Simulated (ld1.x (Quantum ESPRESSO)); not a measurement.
# Building the TM potential for copper (Cu) (PBE, scalar-relativistic).

ld1.x (Quantum ESPRESSO) 7.5 input, shortened:

```
&input
   title='Cu', zed=29., rel=1, dft='PBE', iswitch=3,
   config='[Ar] 3d10 4s1 4p0'
 /
 &inputp
   pseudotype=2, tm=.true., lloc=2,
   nlcc=.true.
 /
3
3S  1  0   2.00   0.00  1.05  1.05  0.0
3P  2  1   6.00   0.00  0.90  0.90  0.0
3D  3  2  10.00   0.00  1.45  1.45  0.0
 &test
   configts(1)='3s2 3p6 3d10 4s1 4p0'
 /
```

Occupied shells without a wave of their own: 4s. They enter only through the test configuration that unscreens the potential, and ld1.x also counts them in the model core charge.

(1) Estimate the cutoffs (Ry, on a coarse ladder) from which the occupation-weighted sum of valence levels, in a spherical-Bessel basis at the reference potential, stays within 10 and 1 mRy of its value at 400 Ry.

(2) Does the potential have ghost states?

(3) Tests: 3s2 3p6 3d10 4s0 4p0; 3s2 3p6 3d9 4s0 4p0; 3s2 3p6 3d8 4s0 4p0; 3s2 3p6 3d10 4s0 4p1; 3s2 3p6 3d9 4s1 4p0; 3s2 3p6 3d7 4s0 4p0; 3s2 3p5 3d10 4s1 4p0. Which has the largest error in its energy relative to the reference configuration, and how large is it?

Results:

(1) 160 Ry and 230 Ry.

(2) No extra level below or beside the all-electron valence levels (s, p, d, f tested).

(3) 3s2 3p6 3d7 4s0 4p0, with -1897 meV (all-electron minus pseudo) on +128.21 eV.

ld1.x takes every shell without a wave as core, so the model core holds the 4s electrons as well and exchange and correlation see them twice. This cancels in the reference configuration, but the file is broken for other ones, and its errors say nothing about a proper core correction.

The run behind this took 2.3 s (wall time) on one thread (processor not recorded).
